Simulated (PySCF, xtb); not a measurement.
C6H4Cl, SMILES Clc1c[c]ccc1, multiplicity 2.

Harmonic wavenumbers (cm⁻¹) from GFN2-xTB (xtb) at its own minimum, in rising order: 165, 276, 368, 380, 444, 571, 604, 664, 753, 840, 869, 898, 922, 1076, 1093, 1108, 1160, 1211, 1269, 1394, 1411, 1510, 1600, 3071, 3091, 3094, 3098.

Task: What does PBE-D3(BJ)/def2-SVP (PySCF) give at its own minimum? (The exact figures need the calculation; the answer reports its results.)

Result: 179, 294, 405, 408, 478, 593, 647, 684, 732, 817, 860, 952, 952, 1028, 1046, 1073, 1123, 1213, 1327, 1400, 1421, 1531, 1607, 3109, 3125, 3127, 3149. Paired by order, the mean absolute difference is 29 cm⁻¹ and the zero-point energies are 47.1 and 47.6 kcal/mol.
